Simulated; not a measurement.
Results of a calculation; reference values are marked as such.
Species: Sg3+. Configuration: [Rn] 5f14 6d3.

Code: a radial shooting solver on a logarithmic mesh with Libxc functionals. Model: non-relativistic Kohn-Sham, LB94 model potential, spin-polarised, spherical densities, point nucleus; open shells are filled with parallel spins first (spin-orbit coupling, left out, can overturn this in heavy ions); relativity is left out, which matters for an element this heavy.

Energy parts (hartree):
part                   energy
kinetic            35980.4908
electron-nucleus  -85210.5510
Hartree            13851.5851
(The LB94 potential has no energy functional, so no total or exchange-correlation energy is given.)

Orbitals (lengths in bohr, moments of r in powers of bohr):
\begin{tabular}{lrrr}
orbital & occ. & eigenvalue (hartree) & <r^2> \\ \hline
1s down & 1 & -4965.418 & 0.0002709 \\
1s up & 1 & -4965.417 & 0.0002709 \\
2s up & 1 & -887.9619 & 0.004113 \\
2s down & 1 & -887.9598 & 0.004113 \\
2p up & 3 & -863.5875 & 0.003007 \\
2p down & 3 & -863.5863 & 0.003007 \\
3s up & 1 & -235.6597 & 0.02424 \\
3s down & 1 & -235.6589 & 0.02424 \\
3p up & 3 & -223.2538 & 0.02195 \\
3p down & 3 & -223.2526 & 0.02195 \\
3d up & 5 & -199.9705 & 0.01638 \\
3d down & 5 & -199.9680 & 0.01638 \\
4s up & 1 & -65.19368 & 0.1037 \\
4s down & 1 & -65.19223 & 0.1037 \\
4p up & 3 & -59.14827 & 0.1026 \\
4p down & 3 & -59.14658 & 0.1026 \\
4d up & 5 & -47.77883 & 0.09829 \\
4d down & 5 & -47.77677 & 0.09829 \\
4f up & 7 & -31.79885 & 0.08530 \\
4f down & 7 & -31.79698 & 0.08530 \\
5s up & 1 & -15.74912 & 0.4082 \\
5s down & 1 & -15.74304 & 0.4085 \\
5p up & 3 & -13.20040 & 0.4340 \\
5p down & 3 & -13.19513 & 0.4344 \\
5d up & 5 & -8.61240 & 0.5032 \\
5d down & 5 & -8.60954 & 0.5040 \\
6s down & 1 & -3.32767 & 1.932 \\
6s up & 1 & -3.31277 & 1.939 \\
5f down & 7 & -2.94027 & 0.7717 \\
5f up & 7 & -2.93658 & 0.7693 \\
6p down & 3 & -2.55317 & 2.352 \\
6p up & 3 & -2.54130 & 2.365 \\
6d down & 0 & -1.40099 & 4.111 \\
6d up & 3 & -1.39668 & 4.129 \\
\end{tabular}

The highest occupied level is 6d up at -38.005 eV. The configuration is held as typed, so some empty levels lie below it. Spin moment in Bohr magnetons: 3. The spin density at the nucleus is -0.4418 e/bohr^3 (1s 0.0228, 2s -0.2059, 3s 0.0520, 4s 0.2783, 5s 0.2839, 6s -0.8729). Summed over all electrons, <r^2> = 53.03 bohr^2, which gives a Langevin (diamagnetic) susceptibility term of -42 x 10^-6 cm^3/mol. For comparison, the ionisation energy in NIST's Atomic Spectra Database is 35.5 eV (semi-empirical). In exact Kohn-Sham theory the highest level is minus the ionisation energy, but local and semilocal functionals leave it too shallow, through self-interaction and a potential that decays too fast; potentials with the right tail come closer. The electron density at the nucleus is 8.639e+05 e/bohr^3. The density falls to 0.001 e/bohr^3 at r = 3.56 bohr.

Run time: the run behind this took 0.37 s (wall time) on one thread (processor not recorded).
